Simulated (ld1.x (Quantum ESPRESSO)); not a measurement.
hydrogen (H): TM pseudisation with PBE, non-relativistic reference atom.

| Quantity | Value |
| --- | --- |
| Element | hydrogen (H) |
| Generator | ld1.x (Quantum ESPRESSO) 7.5 |
| Type | norm-conserving Troullier–Martins (Kleinman–Bylander form) |
| Functional | PBE |
| Relativity | non-relativistic |
| Frozen core | none |
| Valence charge | 1 |
| Reference configuration | 1s1 |
| Partial waves | 2p channel at 0.25 Ry: rc 1.10 bohr; 1s (bound): rc 1.00 bohr |
| Local potential | the s channel |
| Core correction | none |

All-electron outer shells of the reference configuration (PBE, non-relativistic, ld1.x):

| shell | level (eV) | outermost node (bohr) | outermost maximum (bohr) |
| --- | --- | --- | --- |
| 1s | -6.49 | – | 1.03 |

Question: Estimate the cutoffs (Ry, on a coarse ladder) from which the occupation-weighted sum of valence levels, in a spherical-Bessel basis at the reference potential, stays within 10 and 1 mRy of its value at 400 Ry.

Answer: 25 Ry and 50 Ry.

Question: Does the potential have ghost states?

Answer: No extra level below or beside the all-electron valence levels (p, s, d, f tested).

The run behind this took 0.25 s of wall time on one thread (processor not recorded).
